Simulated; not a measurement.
Species: Cu. Configuration: [Ar] 3d9 4s1 5s1 (not the ground configuration). Method: scalar-relativistic Kohn-Sham, r2SCAN, spin-polarised, spherical densities, finite nucleus; open shells are filled with parallel spins first; meta-GGA in the generalised Kohn-Sham scheme; Fermi nuclear charge, rms radius 3.8823 fm; computed with a radial shooting solver on a logarithmic mesh with Libxc functionals.

Normalised radial functions P(r) = r R(r), r in bohr:

```
   r/bohr * 3p up (the largest magnitude, 1.22, reaches the edge; | marks zero)
 0.005855                             *
 0.007936                             *
  0.01067                             |*
  0.01446                             |*
   0.0196                             | *
  0.02656                             |  *
  0.03599                             |    *
  0.04878                             |      *
  0.06611                             |         *
   0.0896                             |            *
   0.1214                             |              *
   0.1646                             |            *
   0.2213                             |     *
   0.2999                       *     |
   0.4064          *                  |
   0.5508  *                          |
   0.7465   *                         |
    1.012           *                 |
    1.371                    *        |
    1.858                          *  |
    2.518                            *|
    3.413                             *
    4.626                             *
    6.219                             *
    8.428                             *
    11.42                             *
    15.48                             *
    20.98                             *
```

3p up: eigenvalue -85.785 eV, 1 radial node at r = 0.260 bohr, <r> = 0.745 bohr, 90 % of the charge inside 1.15 bohr.

The run behind this took 0.32 s (wall time) on one thread (processor not recorded).
